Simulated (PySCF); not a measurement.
**How methods differ on the ionisation energy of Hs⁸⁵⁺**

Hs⁸⁵⁺ [Ar] 3d5 [3d3/2^4 3d5/2^1, M_J = 5/2] → Hs⁸⁶⁺ [Ar] 3d4 [3d3/2^4, M_J = 0], as a difference of total energies. All numbers are calculated (PySCF 2.14, the two-component X2C-1e Hamiltonian, in an even-tempered Gaussian basis (14 s from 37 bohr⁻², ratio 2.8; 13 p from 48 bohr⁻², ratio 2.8; 8 d from 48 bohr⁻², ratio 2.8; 3 f from 160 bohr⁻², ratio 3)). Correlated levels: [Ne] frozen; the 58 highest virtual spinors dropped. "Screened" scales the spin-orbit matrix elements by Boettger's factors to mimic the two-electron term; Breit and QED terms are absent.

```
                    method  ionisation energy (eV)
           GHF (spin-free)                 12473.7
          GMP2 (spin-free)                 12473.7
 GHF (screened spin-orbit)                 12257.3
GMP2 (screened spin-orbit)                 12257.2
```

Breit and QED terms and the two-electron picture change are absent.

The spin-free rows relax to the high-spin LS determinant and lack the spin-orbit shift.

The labels give the starting determinants; with spin-orbit coupling the two ends relaxed to ⟨J²⟩ = 8.75, ⟨L²⟩ = 7.69, ⟨S²⟩ = 2.79 and ⟨J²⟩ = 0.00, ⟨L²⟩ = 2.76, ⟨S²⟩ = 2.76.

For comparison: 12250 ± 220 eV (theoretical estimate listed by NIST; NIST Atomic Spectra Database, ionization energies).
